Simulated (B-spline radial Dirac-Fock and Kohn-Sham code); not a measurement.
# Binding energies of Th⁴⁹⁺

System: thorium as Th⁴⁹⁺, 1s2 2s2 2p6 3s2 3p6 3d10 4s2 4p6 4d5; nuclear rms radius 5.7848 fm (A = 232).

The run's input, task.json:

```json
{"items": [{
  "Z": 90,
  "q": 49,
  "cfg": [[1, 0, 2], [2, 0, 2], [2, 1, 6], [3, 0, 2], [3, 1, 6], [3, 2, 10], [4, 0, 2], [4, 1, 6], [4, 2, 5]],
  "A": 232,
  "rrms": 5.7848,
  "do": ["binding"]
}]}
```

Command: `python xray_run.py task.json out`

Method: Dirac-Fock ΔSCF + Breit + QED. Computed with a radial B-spline solver. No correlation. Energies are counted from the vacuum level.

All terms are in eV, carry their sign (relaxation lowers the binding energy) and add up to the binding energy; ⟨r⟩ is the mean radius of the orbital in the initial state.

| subshell | −ε (Koopmans) | relaxation | Gaunt | retardation | QED | binding energy | ⟨r⟩ (bohr) |
| --- | --- | --- | --- | --- | --- | --- | --- |
| K | 112881.7 | -68.80 | -494.72 | 47.98 | -236.85 | 112129.3 | 0.014 |
| L1 | 23082.9 | -28.86 | -60.81 | 4.81 | -38.65 | 22959.4 | 0.058 |
| L2 | 22305.1 | -34.23 | -101.22 | 9.87 | -2.63 | 22176.9 | 0.048 |
| L3 | 18866.0 | -28.89 | -65.47 | 15.20 | -4.92 | 18781.9 | 0.057 |
| M1 | 7624.4 | -7.90 | -13.05 | 1.09 | -9.31 | 7595.2 | 0.150 |
| M2 | 7278.2 | -8.94 | -21.21 | 1.79 | -0.91 | 7248.9 | 0.141 |
| M3 | 6461.9 | -7.30 | -13.59 | 3.26 | -1.36 | 6443.0 | 0.158 |
| M4 | 5921.1 | -9.60 | -9.72 | 0.92 | 0.64 | 5903.4 | 0.137 |
| M5 | 5754.4 | -8.93 | -7.02 | 1.01 | 0.22 | 5739.7 | 0.142 |
| N1 | 3452.3 | -1.27 | -4.19 | 0.43 | -2.95 | 3444.4 | 0.307 |
| N2 | 3290.8 | -1.40 | -6.58 | 0.62 | -0.28 | ? | 0.303 |
| N3 | 3030.7 | -1.13 | -4.22 | 1.11 | -0.44 | 3026.0 | 0.328 |
| N4,5 | 2763.4 | -1.23 | -2.37 | 0.40 | 0.11 | 2760.3 | 0.323 |

Q: Which binding energy belongs in the row of N2?

A: 3283.1 eV, the sum of the terms in that row (to rounding).

For the deepest level, K (1s), the Breit terms make up -0.398 % of the binding energy, QED -0.211 % and orbital relaxation -0.061 %.

Spin-orbit splittings: 2p 3395.0 eV, 3p 806.0 eV, 3d 163.7 eV, 4p 257.1 eV.

Going to the tabulated ground configuration of the next ion removes an electron from N4,5 (4d), computed at 2760.3 eV. NIST lists 2737 ± 4 eV as the ionisation energy of this species (theoretical), -23.26 eV from the computed value. Where a p, d or f shell is open in either ion the computed value averages over both j values and all terms, while the table refers to the lowest levels; that difference holds spin-orbit splitting (largest in heavy or highly charged ions), term energies where several electrons share open shells, and correlation, and it can reach 10 % or more.
